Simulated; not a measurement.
Values are calculated unless marked as measured or tabulated.
Po II, configuration [Hg] 6p3.

Level of theory: non-relativistic Kohn-Sham, exchange-only PBE, spin-polarised, spherical densities, point nucleus; open shells are filled with parallel spins first (spin-orbit coupling, left out, can overturn this in heavy ions); relativity is left out, which matters for an element this heavy (a radial shooting solver on a logarithmic mesh with Libxc functionals).

Energy parts (eV):
total: -562590.45
kinetic: 562590.45
electron-nucleus: -1337484.08
Hartree: 222413.71
exchange: -10110.54

Orbitals (lengths in bohr, moments of r in powers of bohr; <r^-3> diverges for s and p1/2; r(90%) holds 90 % of the orbital's charge):
orbital,occ.,eigenvalue (eV),r(90%),<r>,<r^-3>
1s up,1,-83084.92,0.0320,0.01801,-
1s down,1,-83084.87,0.0320,0.01801,-
2s up,1,-14090.29,0.116,0.07568,-
2s down,1,-14090.27,0.116,0.07568,-
2p up,3,-13582.93,0.103,0.06389,21150
2p down,3,-13582.89,0.103,0.06389,21150
3s up,1,-3404.013,0.277,0.1899,-
3s down,1,-3403.989,0.277,0.1899,-
3p up,3,-3161.184,0.269,0.1806,4680
3p down,3,-3161.153,0.269,0.1806,4680
3d up,5,-2707.850,0.242,0.1572,841.5
3d down,5,-2707.822,0.242,0.1572,841.5
4s up,1,-781.3587,0.589,0.4131,-
4s down,1,-781.3084,0.589,0.4131,-
4p up,3,-673.6227,0.599,0.4150,1143
4p down,3,-673.5682,0.599,0.4150,1143
4d up,5,-474.2585,0.618,0.4172,184.7
4d down,5,-474.2007,0.618,0.4172,184.7
4f up,7,-202.6015,0.660,0.4204,43.52
4f down,7,-202.5385,0.660,0.4203,43.53
5s up,1,-143.8227,1.28,0.9025,-
5s down,1,-143.6689,1.28,0.9022,-
5p up,3,-106.4447,1.38,0.9613,225.9
5p down,3,-106.2726,1.38,0.9602,226.1
5d up,5,-44.7538,1.73,1.160,26.08
5d down,5,-44.3734,1.71,1.150,26.42
6s up,1,-20.8257,3.28,2.279,-
6s down,1,-18.4289,3.29,2.265,-
6p up,3,-13.0318,3.96,2.705,23.12
6p down,0,-10.5476,4.12,2.766,22.99

The highest occupied level is 6p up at -13.032 eV. Virial ratio -V/T = 2.00000. The electron density at the nucleus is 4.264e+05 e/bohr^3. The density falls to 0.001 e/bohr^3 at r = 4.48 bohr. Summed over all electrons, <r^2> = 66.93 bohr^2, which gives a Langevin (diamagnetic) susceptibility term of -53 x 10^-6 cm^3/mol.

Cost: the calculation behind this took 0.28 s of wall time on one thread (processor not recorded).
